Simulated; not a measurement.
The lead ion Pb48+, 34 electrons, occupied as [Ar] 3d10 4s2 4p4. Method: Dirac Kohn-Sham, PBE, spin-unpolarised, spherical densities, finite nucleus; open shells fill j = l - 1/2 first; Fermi nuclear charge, rms radius 5.5012 fm; computed with a radial shooting solver on a logarithmic mesh with Libxc functionals.

Normalised radial functions P(r) = r R(r) (large component), r in bohr:

r	3d3/2	4s1/2
0.001787	0.0006	0.3491
0.002562	0.0013	0.4303
0.003672	0.0030	0.5102
0.005263	0.0072	0.5690
0.007543	0.0172	0.5719
0.01073	0.0405	0.4726
0.01537	0.0958	0.2155
0.02204	0.2191	-0.2086
0.03158	0.4729	-0.6832
0.04527	0.9333	-0.8909
0.06489	1.6174	-0.4325
0.09226	2.3211	0.6203
0.1322	2.6186	1.2889
0.1895	2.0894	0.2825
0.2717	1.0324	-1.6080
0.3894	0.2606	-1.9079
0.5537	0.0268	-0.7575
0.7936	0.0007	-0.0889
1.138	0.0000	-0.0021

3d3/2: eigenvalue -4938.9 eV, 0 radial nodes, <r> = 0.153 bohr, 90 % of the charge inside 0.237 bohr. 4s1/2: eigenvalue -2928.4 eV, 3 radial nodes at r = 0.0187, 0.0759, 0.200 bohr, <r> = 0.343 bohr, 90 % of the charge inside 0.486 bohr.

Run time: the calculation behind this took 0.07 s of wall time on one thread (processor not recorded).
